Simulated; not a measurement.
def2 core potentials replace the inner electrons of Sn.

These are PBE0-D3(BJ)/def2-SVP in values and carry that method's errors. No frequencies were computed at this level.

Input:
```yaml
crystal:
  periodic: [false, false, false]
  atoms:
    - { symbol: C, position_ang: [-1.147783, -0.826792, -2.745416] }
    - { symbol: N, position_ang: [-1.394175, -1.028453, -1.336768] }
    - { symbol: C, position_ang: [-2.816352, -1.025595, -1.078205] }
    - { symbol: Sn, position_ang: [-0.149416, 0.072797, 0.000529] }
    - { symbol: N, position_ang: [-0.293693, 2.195469, -0.516315] }
    - { symbol: C, position_ang: [0.613867, 3.09923, 0.148252] }
    - { symbol: C, position_ang: [-1.632465, 2.73055, -0.504702] }
    - { symbol: N, position_ang: [-1.218686, -0.37119, 1.849621] }
    - { symbol: C, position_ang: [-0.936717, 0.476224, 2.982109] }
    - { symbol: C, position_ang: [-1.212289, -1.760721, 2.241036] }
    - { symbol: C, position_ang: [2.049735, -0.770594, -0.319145] }
    - { symbol: C, position_ang: [2.678153, -0.065983, -1.501701] }
    - { symbol: C, position_ang: [1.902646, -2.255569, -0.568343] }
    - { symbol: C, position_ang: [2.826995, -0.502357, 0.953417] }
    - { symbol: H, position_ang: [-1.567975, 0.112215, -3.125002] }
    - { symbol: H, position_ang: [-0.078315, -0.830397, -2.941737] }
    - { symbol: H, position_ang: [-1.604268, -1.650603, -3.302009] }
    - { symbol: H, position_ang: [-3.324647, -0.152594, -1.505861] }
    - { symbol: H, position_ang: [-2.99443, -1.048867, -0.006827] }
    - { symbol: H, position_ang: [-3.254143, -1.921567, -1.529133] }
    - { symbol: H, position_ang: [0.30409, 3.354933, 1.169688] }
    - { symbol: H, position_ang: [1.611325, 2.665567, 0.18159] }
    - { symbol: H, position_ang: [0.662909, 4.029062, -0.427512] }
    - { symbol: H, position_ang: [-2.310642, 2.031535, -0.988546] }
    - { symbol: H, position_ang: [-2.006115, 2.942689, 0.505455] }
    - { symbol: H, position_ang: [-1.641425, 3.667502, -1.07039] }
    - { symbol: H, position_ang: [-1.742772, 0.364898, 3.713854] }
    - { symbol: H, position_ang: [-0.905559, 1.516597, 2.665223] }
    - { symbol: H, position_ang: [0.007549, 0.230162, 3.486074] }
    - { symbol: H, position_ang: [-0.285809, -2.060667, 2.748074] }
    - { symbol: H, position_ang: [-1.357981, -2.385638, 1.363117] }
    - { symbol: H, position_ang: [-2.041242, -1.93257, 2.934681] }
    - { symbol: H, position_ang: [3.701133, -0.424149, -1.635913] }
    - { symbol: H, position_ang: [2.127284, -0.267355, -2.415993] }
    - { symbol: H, position_ang: [2.711271, 1.009911, -1.350401] }
    - { symbol: H, position_ang: [1.274401, -2.447121, -1.434322] }
    - { symbol: H, position_ang: [2.884571, -2.696342, -0.751055] }
    - { symbol: H, position_ang: [1.461643, -2.753775, 0.292147] }
    - { symbol: H, position_ang: [2.903143, 0.564608, 1.154222] }
    - { symbol: H, position_ang: [2.357034, -0.984075, 1.808875] }
    - { symbol: H, position_ang: [3.838851, -0.900774, 0.857529] }
basis:
  gaussian: { orbitals: def2-svp }
hamiltonian:
  xc: pbe0
  dispersion: d3bj
relax:
  max_steps: 150
```

Output:

```
[...]
relax step   2: F+E_penalty+E_count = -21083.15956031 eV  Δ(F+E_penalty+E_count) = -5.840e-1 eV  max|allowed force component| = 8.119e-1 eV/Å  Δτ_max = 0.1910 Å  (31 SCF iters, accepted)
these checks for a lower state are left out or cut short: starts, cluster_reference, orbital_swaps, neighbouring_geometries, increment
4009 factors; integrals over basis functions are off by at most 3.4e-4 eV
mean field evaluation 32: about -21082.0382 eV, gradient 2.1e-5 eV
mean field -21082.03819926 eV, -774.7506139042 hartree, gradient 2.1e-5 eV, S^2 0.000000; 0 other end points of the search recorded, 0 dependent functions left out
reference -21082.03824048 eV, -774.7506154189 hartree; 65, 65 occupied and 278, 278 virtual orbitals, 4009 factors
relax step   3: F+E_penalty+E_count = -21083.23015768 eV  Δ(F+E_penalty+E_count) = -7.060e-2 eV  max|allowed force component| = 3.295e-1 eV/Å  Δτ_max = 0.0927 Å  (31 SCF iters, accepted)
these checks for a lower state are left out or cut short: starts, cluster_reference, orbital_swaps, neighbouring_geometries, increment
4009 factors; integrals over basis functions are off by at most 3.5e-4 eV
mean field -21082.03393813 eV, -774.7504573104 hartree, gradient 2.0e-5 eV, S^2 0.000000; 0 other end points of the search recorded, 0 dependent functions left out
reference -21082.03397932 eV, -774.7504588240 hartree; 65, 65 occupied and 278, 278 virtual orbitals, 4009 factors
relax step   4: F+E_penalty+E_count = -21083.22766401 eV  Δ(F+E_penalty+E_count) = +2.494e-3 eV  max|allowed force component| = 5.305e-1 eV/Å  Δτ_max = 0.1722 Å  (31 SCF iters, rejected (line search))
these checks for a lower state are left out or cut short: starts, cluster_reference, orbital_swaps, neighbouring_geometries, increment
4009 factors; integrals over basis functions are off by at most 3.5e-4 eV
mean field -21082.06971176 eV, -774.7517719672 hartree, gradient 1.4e-5 eV, S^2 0.000000; 0 other end points of the search recorded, 0 dependent functions left out
reference -21082.06975302 eV, -774.7517734833 hartree; 65, 65 occupied and 278, 278 virtual orbitals, 4009 factors
relax step   5: F+E_penalty+E_count = -21083.25811437 eV  Δ(F+E_penalty+E_count) = -2.796e-2 eV  max|allowed force component| = 8.591e-2 eV/Å  Δτ_max = 0.0837 Å  (31 SCF iters, accepted)
these checks for a lower state are left out or cut short: starts, cluster_reference, orbital_swaps, neighbouring_geometries, increment
4009 factors; integrals over basis functions are off by at most 3.5e-4 eV
mean field -21082.07251418 eV, -774.7518749540 hartree, gradient 1.4e-5 eV, S^2 0.000000; 0 other end points of the search recorded, 0 dependent functions left out
reference -21082.07255535 eV, -774.7518764672 hartree; 65, 65 occupied and 278, 278 virtual orbitals, 4009 factors
relax step   6: F+E_penalty+E_count = -21083.26287821 eV  Δ(F+E_penalty+E_count) = -4.764e-3 eV  max|allowed force component| = 4.413e-2 eV/Å  Δτ_max = 0.0547 Å  (31 SCF iters, accepted)
these checks for a lower state are left out or cut short: starts, cluster_reference, orbital_swaps, neighbouring_geometries, increment
4009 factors; integrals over basis functions are off by at most 3.5e-4 eV
mean field -21082.07700033 eV, -774.7520398172 hartree, gradient 1.4e-5 eV, S^2 0.000000; 0 other end points of the search recorded, 0 dependent functions left out
reference -21082.07704153 eV, -774.7520413311 hartree; 65, 65 occupied and 278, 278 virtual orbitals, 4009 factors
relax step   7: F+E_penalty+E_count = -21083.26547826 eV  Δ(F+E_penalty+E_count) = -2.600e-3 eV  max|allowed force component| = 4.428e-2 eV/Å  Δτ_max = 0.0649 Å  (31 SCF iters, accepted)
these checks for a lower state are left out or cut short: starts, cluster_reference, orbital_swaps, neighbouring_geometries, increment
4009 factors; integrals over basis functions are off by at most 3.5e-4 eV
mean field evaluation 64: about -21082.0804 eV, gradient 2.7e-1 eV
mean field -21082.08058566 eV, -774.7521715754 hartree, gradient 1.4e-5 eV, S^2 0.000000; 0 other end points of the search recorded, 0 dependent functions left out
reference -21082.08062687 eV, -774.7521730898 hartree; 65, 65 occupied and 278, 278 virtual orbitals, 4009 factors
relax step   8: F+E_penalty+E_count = -21083.26692537 eV  Δ(F+E_penalty+E_count) = -1.447e-3 eV  max|allowed force component| = 4.397e-2 eV/Å  Δτ_max = 0.0649 Å  (30 SCF iters, accepted)
these checks for a lower state are left out or cut short: starts, cluster_reference, orbital_swaps, neighbouring_geometries, increment
4009 factors; integrals over basis functions are off by at most 3.5e-4 eV
mean field -21082.08216377 eV, -774.7522295702 hartree, gradient 1.3e-5 eV, S^2 0.000000; 0 other end points of the search recorded, 0 dependent functions left out
reference -21082.08220497 eV, -774.7522310840 hartree; 65, 65 occupied and 278, 278 virtual orbitals, 4009 factors
relax step   9: F+E_penalty+E_count = -21083.26783665 eV  Δ(F+E_penalty+E_count) = -9.113e-4 eV  max|allowed force component| = 2.939e-2 eV/Å  Δτ_max = 0.0414 Å  (30 SCF iters, accepted)
these checks for a lower state are left out or cut short: starts, cluster_reference, orbital_swaps, neighbouring_geometries, increment
4009 factors; integrals over basis functions are off by at most 3.5e-4 eV
mean field -21082.08319494 eV, -774.7522674650 hartree, gradient 1.3e-5 eV, S^2 0.000000; 0 other end points of the search recorded, 0 dependent functions left out
reference -21082.08323613 eV, -774.7522689784 hartree; 65, 65 occupied and 278, 278 virtual orbitals, 4009 factors
relax step  10: F+E_penalty+E_count = -21083.26854591 eV  Δ(F+E_penalty+E_count) = -7.093e-4 eV  max|allowed force component| = 2.523e-2 eV/Å  Δτ_max = 0.0573 Å  (30 SCF iters, accepted)
these checks for a lower state are left out or cut short: starts, cluster_reference, orbital_swaps, neighbouring_geometries, increment
4009 factors; integrals over basis functions are off by at most 3.5e-4 eV
mean field -21082.08367330 eV, -774.7522850443 hartree, gradient 1.3e-5 eV, S^2 0.000000; 0 other end points of the search recorded, 0 dependent functions left out
reference -21082.08371447 eV, -774.7522865573 hartree; 65, 65 occupied and 278, 278 virtual orbitals, 4009 factors
relax step  11: F+E_penalty+E_count = -21083.26889581 eV  Δ(F+E_penalty+E_count) = -3.499e-4 eV  max|allowed force component| = 1.476e-2 eV/Å  Δτ_max = 0.0366 Å  (32 SCF iters, accepted)
these checks for a lower state are left out or cut short: starts, cluster_reference, orbital_swaps, neighbouring_geometries, increment
4009 factors; integrals over basis functions are off by at most 3.5e-4 eV
mean field evaluation 96: about -21082.0840 eV, gradient 1.3e-5 eV
mean field -21082.08396653 eV, -774.7522958201 hartree, gradient 1.3e-5 eV, S^2 0.000000; 0 other end points of the search recorded, 0 dependent functions left out
reference -21082.08400769 eV, -774.7522973329 hartree; 65, 65 occupied and 278, 278 virtual orbitals, 4009 factors
relax step  12: F+E_penalty+E_count = -21083.26912392 eV  Δ(F+E_penalty+E_count) = -2.281e-4 eV  max|allowed force component| = 1.589e-2 eV/Å  Δτ_max = 0.0353 Å  (32 SCF iters, accepted)
these checks for a lower state are left out or cut short: starts, cluster_reference, orbital_swaps, neighbouring_geometries, increment
4009 factors; integrals over basis functions are off by at most 3.5e-4 eV
mean field -21082.08407545 eV, -774.7522998229 hartree, gradient 1.3e-5 eV, S^2 0.000000; 0 other end points of the search recorded, 0 dependent functions left out
reference -21082.08411661 eV, -774.7523013355 hartree; 65, 65 occupied and 278, 278 virtual orbitals, 4009 factors
relax step  13: F+E_penalty+E_count = -21083.26928840 eV  Δ(F+E_penalty+E_count) = -1.645e-4 eV  max|allowed force component| = 1.323e-2 eV/Å  Δτ_max = 0.0214 Å  (32 SCF iters, accepted)
these checks for a lower state are left out or cut short: starts, cluster_reference, orbital_swaps, neighbouring_geometries, increment
4009 factors; integrals over basis functions are off by at most 3.5e-4 eV
mean field -21082.08410855 eV, -774.7523010393 hartree, gradient 1.2e-5 eV, S^2 0.000000; 0 other end points of the search recorded, 0 dependent functions left out
reference -21082.08414970 eV, -774.7523025517 hartree; 65, 65 occupied and 278, 278 virtual orbitals, 4009 factors
relax step  14: F+E_penalty+E_count = -21083.26938170 eV  Δ(F+E_penalty+E_count) = -9.330e-5 eV  max|allowed force component| = 5.305e-3 eV/Å  Δτ_max = 0.0135 Å  (25 SCF iters, accepted)
these checks for a lower state are left out or cut short: starts, cluster_reference, orbital_swaps, neighbouring_geometries, increment
4009 factors; integrals over basis functions are off by at most 3.5e-4 eV
mean field -21082.08416250 eV, -774.7523030219 hartree, gradient 1.3e-5 eV, S^2 0.000000; 0 other end points of the search recorded, 0 dependent functions left out
reference -21082.08420365 eV, -774.7523045343 hartree; 65, 65 occupied and 278, 278 virtual orbitals, 4009 factors
relax step  15: F+E_penalty+E_count = -21083.26943168 eV  Δ(F+E_penalty+E_count) = -4.998e-5 eV  max|allowed force component| = 4.832e-3 eV/Å  Δτ_max = 0.0150 Å  (25 SCF iters, accepted)
4009 factors; integrals over basis functions are off by at most 3.5e-4 eV
mean field evaluation 128: about -21082.0842 eV, gradient 1.6e-2 eV
mean field -21082.08416250 eV, -774.7523030219 hartree, gradient 1.3e-5 eV, S^2 0.000000; 1 other end points of the search recorded, 0 dependent functions left out
reference -21082.08420365 eV, -774.7523045343 hartree; 65, 65 occupied and 278, 278 virtual orbitals, 4009 factors
Total energy: -21083.26947283 eV, -774.7958623733 hartree
Atom 0 at    -1.212045    -0.869987    -2.738011 Å, force    -0.001569     0.001032    -0.003459 eV/Å
Atom 1 at    -1.468391    -0.784013    -1.329360 Å, force     0.001330    -0.002780     0.001127 eV/Å
Atom 2 at    -2.840635    -0.988715    -0.957917 Å, force    -0.003374    -0.000160     0.001947 eV/Å
Atom 3 at    -0.141434     0.049197    -0.037697 Å, force    -0.000349     0.000061     0.001399 eV/Å
Atom 4 at    -0.239533     2.076682    -0.231610 Å, force     0.000789    -0.004832     0.002174 eV/Å
Atom 5 at     0.704610     2.973419     0.369229 Å, force     0.002625     0.002579     0.001128 eV/Å
Atom 6 at    -1.479807     2.689293    -0.617855 Å, force    -0.003108     0.000805    -0.001858 eV/Å
Atom 7 at    -0.951966    -0.440023     1.777258 Å, force     0.000130     0.000802    -0.001543 eV/Å
Atom 8 at    -0.968744     0.523174     2.841900 Å, force    -0.000559     0.001108     0.001953 eV/Å
Atom 9 at    -0.970653    -1.808553     2.211318 Å, force     0.000859    -0.002791     0.001587 eV/Å
Atom 10 at     1.891494    -0.698538    -0.336988 Å, force    -0.002971     0.002479     0.001971 eV/Å
Atom 11 at     2.569413     0.067407    -1.468373 Å, force     0.002945    -0.000198    -0.001544 eV/Å
Atom 12 at     1.797342    -2.184956    -0.671752 Å, force     0.001155    -0.003257    -0.001746 eV/Å
Atom 13 at     2.650194    -0.505557     0.974738 Å, force     0.000999    -0.000002     0.000018 eV/Å
Atom 14 at    -1.771608    -0.113688    -3.330394 Å, force     0.000841    -0.000454     0.000610 eV/Å
Atom 15 at    -0.143021    -0.722964    -2.959985 Å, force     0.000463    -0.000377    -0.000342 eV/Å
Atom 16 at    -1.492531    -1.863440    -3.145046 Å, force     0.000825     0.001144     0.000989 eV/Å
Atom 17 at    -3.532399    -0.267455    -1.445533 Å, force    -0.000364    -0.000019    -0.000430 eV/Å
Atom 18 at    -2.959531    -0.880323     0.131208 Å, force     0.001465    -0.000086    -0.001317 eV/Å
Atom 19 at    -3.190761    -2.003931    -1.236723 Å, force     0.000557     0.001208    -0.000453 eV/Å
Atom 20 at     0.339737     3.436606     1.312701 Å, force    -0.001244    -0.000253     0.000198 eV/Å
Atom 21 at     1.648164     2.458039     0.608798 Å, force     0.001192    -0.000610     0.000467 eV/Å
Atom 22 at     0.960100     3.808976    -0.314239 Å, force     0.001223     0.000477    -0.000713 eV/Å
Atom 23 at    -2.132979     1.954620    -1.114266 Å, force    -0.000472    -0.000210    -0.000703 eV/Å
Atom 24 at    -2.047314     3.116745     0.237500 Å, force    -0.000046     0.000707     0.001756 eV/Å
Atom 25 at    -1.312238     3.516994    -1.336722 Å, force    -0.001212     0.000420    -0.001800 eV/Å
Atom 26 at    -1.881783     0.416575     3.461897 Å, force     0.000124     0.000220    -0.000238 eV/Å
Atom 27 at    -0.970361     1.546289     2.434399 Å, force    -0.000081    -0.000284    -0.000287 eV/Å
Atom 28 at    -0.102117     0.440651     3.535270 Å, force    -0.000369    -0.000226    -0.000004 eV/Å
Atom 29 at    -0.081791    -2.104335     2.813375 Å, force    -0.000968     0.000517    -0.000325 eV/Å
Atom 30 at    -1.030120    -2.492563     1.348824 Å, force    -0.000091     0.000936    -0.000417 eV/Å
Atom 31 at    -1.858941    -2.013683     2.842483 Å, force     0.000773     0.000771    -0.000345 eV/Å
Atom 32 at     3.610993    -0.284877    -1.590124 Å, force    -0.000448    -0.000095    -0.000281 eV/Å
Atom 33 at     2.060677    -0.081457    -2.433521 Å, force     0.000046     0.000456    -0.000440 eV/Å
Atom 34 at     2.605137     1.150868    -1.277996 Å, force    -0.000367     0.000497     0.000178 eV/Å
Atom 35 at     1.220877    -2.371350    -1.590614 Å, force    -0.000321    -0.000314     0.000395 eV/Å
Atom 36 at     2.811285    -2.600523    -0.822722 Å, force    -0.000357     0.000151    -0.000285 eV/Å
Atom 37 at     1.325841    -2.761940     0.139380 Å, force    -0.000150     0.000509     0.000522 eV/Å
Atom 38 at     2.762980     0.557066     1.241712 Å, force     0.000024     0.000642     0.000000 eV/Å
Atom 39 at     2.153304    -1.010602     1.818107 Å, force    -0.000037    -0.000399     0.000184 eV/Å
Atom 40 at     3.668254    -0.928928     0.887544 Å, force     0.000094    -0.000175    -0.000072 eV/Å
Dipole moment:     0.263507    -0.048403     0.002919 e Å
```

Cost: roughly 30 core-minutes.
